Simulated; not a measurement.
Ts, 117 electrons, occupied as [Rn] 5f14 6d10 7s1 7p6 (a chosen configuration; the ground configuration is not known).

All-electron calculation, Dirac Kohn-Sham, LDA (Slater exchange, Perdew-Wang correlation), spin-unpolarised, spherical densities, finite nucleus; Fermi nuclear charge, rms radius 6.13 fm (estimated from 0.836 A^(1/3) + 0.57 fm). Program: a radial shooting solver on a logarithmic mesh with Libxc functionals.

Energy parts (eV):
part                       energy
total                 -1455802.80
kinetic                2196086.89
electron-nucleus      -4140673.63
Hartree                 509041.76
exchange-correlation    -20257.82

Orbitals (lengths in bohr, moments of r in powers of bohr; r(max) is where P^2 peaks; r(90%) holds 90 % of the orbital's charge):
[
 {"orbital": "1s1/2", "occ.": "2", "eigenvalue (eV)": "-216047.7", "r(max)": "0.004641", "r(90%)": "0.0173", "small-component weight": "2.31e-01"},
 {"orbital": "2s1/2", "occ.": "2", "eigenvalue (eV)": "-44911.08", "r(max)": "0.03166", "r(90%)": "0.0600", "small-component weight": "5.77e-02"},
 {"orbital": "2p1/2", "occ.": "2", "eigenvalue (eV)": "-44014.97", "r(max)": "0.01978", "r(90%)": "0.0499", "small-component weight": "5.89e-02"},
 {"orbital": "2p3/2", "occ.": "4", "eigenvalue (eV)": "-30004.90", "r(max)": "0.03281", "r(90%)": "0.0692", "small-component weight": "4.26e-02"},
 {"orbital": "3s1/2", "occ.": "2", "eigenvalue (eV)": "-12170.87", "r(max)": "0.09204", "r(90%)": "0.147", "small-component weight": "2.03e-02"},
 {"orbital": "3p1/2", "occ.": "2", "eigenvalue (eV)": "-11680.96", "r(max)": "0.08296", "r(90%)": "0.139", "small-component weight": "2.06e-02"},
 {"orbital": "3p3/2", "occ.": "4", "eigenvalue (eV)": "-8266.816", "r(max)": "0.1080", "r(90%)": "0.174", "small-component weight": "1.57e-02"},
 {"orbital": "3d3/2", "occ.": "4", "eigenvalue (eV)": "-7446.600", "r(max)": "0.08126", "r(90%)": "0.154", "small-component weight": "1.56e-02"},
 {"orbital": "3d5/2", "occ.": "6", "eigenvalue (eV)": "-6898.974", "r(max)": "0.08721", "r(90%)": "0.162", "small-component weight": "1.47e-02"},
 {"orbital": "4s1/2", "occ.": "2", "eigenvalue (eV)": "-3565.012", "r(max)": "0.2043", "r(90%)": "0.304", "small-component weight": "8.02e-03"},
 {"orbital": "4p1/2", "occ.": "2", "eigenvalue (eV)": "-3313.238", "r(max)": "0.1979", "r(90%)": "0.300", "small-component weight": "8.00e-03"},
 {"orbital": "4p3/2", "occ.": "4", "eigenvalue (eV)": "-2325.630", "r(max)": "0.2434", "r(90%)": "0.364", "small-component weight": "6.12e-03"},
 {"orbital": "4d3/2", "occ.": "4", "eigenvalue (eV)": "-1922.617", "r(max)": "0.2293", "r(90%)": "0.359", "small-component weight": "5.89e-03"},
 {"orbital": "4d5/2", "occ.": "6", "eigenvalue (eV)": "-1771.668", "r(max)": "0.2406", "r(90%)": "0.375", "small-component weight": "5.53e-03"},
 {"orbital": "4f5/2", "occ.": "6", "eigenvalue (eV)": "-1244.396", "r(max)": "0.1951", "r(90%)": "0.355", "small-component weight": "5.17e-03"},
 {"orbital": "4f7/2", "occ.": "8", "eigenvalue (eV)": "-1199.320", "r(max)": "0.1999", "r(90%)": "0.362", "small-component weight": "5.02e-03"},
 {"orbital": "5s1/2", "occ.": "2", "eigenvalue (eV)": "-976.7505", "r(max)": "0.4046", "r(90%)": "0.584", "small-component weight": "3.14e-03"},
 {"orbital": "5p1/2", "occ.": "2", "eigenvalue (eV)": "-859.4980", "r(max)": "0.4059", "r(90%)": "0.594", "small-component weight": "3.04e-03"},
 {"orbital": "5p3/2", "occ.": "4", "eigenvalue (eV)": "-566.0916", "r(max)": "0.4897", "r(90%)": "0.717", "small-component weight": "2.27e-03"},
 {"orbital": "5d3/2", "occ.": "4", "eigenvalue (eV)": "-392.5343", "r(max)": "0.5022", "r(90%)": "0.763", "small-component weight": "2.02e-03"},
 {"orbital": "5d5/2", "occ.": "6", "eigenvalue (eV)": "-352.5081", "r(max)": "0.5248", "r(90%)": "0.798", "small-component weight": "1.87e-03"},
 {"orbital": "5f5/2", "occ.": "6", "eigenvalue (eV)": "-144.6230", "r(max)": "0.5517", "r(90%)": "0.924", "small-component weight": "1.45e-03"},
 {"orbital": "5f7/2", "occ.": "8", "eigenvalue (eV)": "-135.4557", "r(max)": "0.5634", "r(90%)": "0.945", "small-component weight": "1.39e-03"},
 {"orbital": "6s1/2", "occ.": "2", "eigenvalue (eV)": "-205.4460", "r(max)": "0.7866", "r(90%)": "1.15", "small-component weight": "1.01e-03"},
 {"orbital": "6p1/2", "occ.": "2", "eigenvalue (eV)": "-159.8696", "r(max)": "0.8163", "r(90%)": "1.22", "small-component weight": "9.15e-04"},
 {"orbital": "6p3/2", "occ.": "4", "eigenvalue (eV)": "-91.1451", "r(max)": "1.002", "r(90%)": "1.53", "small-component weight": "6.11e-04"},
 {"orbital": "6d3/2", "occ.": "4", "eigenvalue (eV)": "-36.0960", "r(max)": "1.147", "r(90%)": "1.89", "small-component weight": "4.17e-04"},
 {"orbital": "6d5/2", "occ.": "6", "eigenvalue (eV)": "-29.7357", "r(max)": "1.211", "r(90%)": "2.03", "small-component weight": "3.69e-04"},
 {"orbital": "7s1/2", "occ.": "1", "eigenvalue (eV)": "-25.4620", "r(max)": "1.678", "r(90%)": "2.67", "small-component weight": "2.09e-04"},
 {"orbital": "7p1/2", "occ.": "2", "eigenvalue (eV)": "-13.8166", "r(max)": "1.874", "r(90%)": "3.16", "small-component weight": "1.52e-04"},
 {"orbital": "7p3/2", "occ.": "4", "eigenvalue (eV)": "-5.5722", "r(max)": "2.523", "r(90%)": "4.53", "small-component weight": "7.29e-05"}
]

The highest occupied level is 7p3/2 at -5.572 eV. The electron density at the nucleus is 5.523e+07 e/bohr^3.

Cost: the calculation behind this took 0.24 s of wall time on one thread (processor not recorded).
